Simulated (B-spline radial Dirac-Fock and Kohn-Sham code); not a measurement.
# Cm: scattering cross sections and density moments

System: the free curium atom, configuration [Rn] 5f9 6d1 (not the ground configuration).

Input file task.json (cfg lists n, l and occupation; rrms is the nuclear radius in fm):

```json
{"items": [{
  "Z": 96,
  "q": 0,
  "cfg": [[1, 0, 2], [2, 0, 2], [2, 1, 6], [3, 0, 2], [3, 1, 6], [3, 2, 10], [4, 0, 2], [4, 1, 6], [4, 2, 10], [4, 3, 14], [5, 0, 2], [5, 1, 6], [5, 2, 10], [5, 3, 9], [6, 0, 2], [6, 1, 6], [6, 2, 1]],
  "A": 247,
  "rrms": 5.8153,
  "do": ["scatter"],
  "s": [0.0, 0.05, 0.1, 0.15, 0.2, 0.25, 0.3, 0.35, 0.4, 0.45, 0.5, 0.6, 0.7, 0.8, 0.9, 1.0, 1.1, 1.2, 1.4, 1.6, 1.8, 2.0, 2.5, 3.0, 3.5, 4.0, 5.0, 6.0],
  "pz": [0, 0.1, 0.14, 0.2, 0.29, 0.41, 0.59, 0.84, 1.2, 1.7, 2.4, 3.5, 4.9, 7.0, 10.0, 14.0, 20.0, 29.0, 41.0, 59.0, 84.0],
  "hv_scatter": [1000, 2000, 5000, 30000, 50000, 100000, 500000, 1000000]
}]}
```

Run with: `python xray_run.py task.json out`

The computed values come from a B-spline atomic structure program: Dirac-Fock densities.

| Item | Value |
| --- | --- |
| Sum of ⟨r⟩ | 59.90 bohr |
| Sum of ⟨r²⟩ | 133.3 bohr² |
| Sum of ⟨1/r⟩ | 850.94 per bohr |
| Langevin diamagnetic susceptibility | -106 × 10⁻⁶ cm³/mol |
| Lamb shielding (α²/3)Σ⟨1/r⟩ | 15100 ppm |

Coherent scattering is the Thomson cross section weighted by f₀², without anomalous dispersion; incoherent scattering is Klein-Nishina weighted by S. The Lamb formula is the non-relativistic shielding expression. Electron correlation is left out.

```
hν (keV)  coherent (b)  incoherent (b)  incoherent per electron (b)
       1          5866           1.632                       0.0170
       2          5394           3.983                       0.0415
       5          3871           10.17                        0.106
      30         697.6           31.93                        0.333
      50         339.0           36.96                        0.385
     100         111.7           39.04                        0.407
     500         6.305           26.92                        0.280
    1000         1.676           20.02                        0.209
```

Incoherent scattering overtakes coherent scattering between 100 and 500 keV.
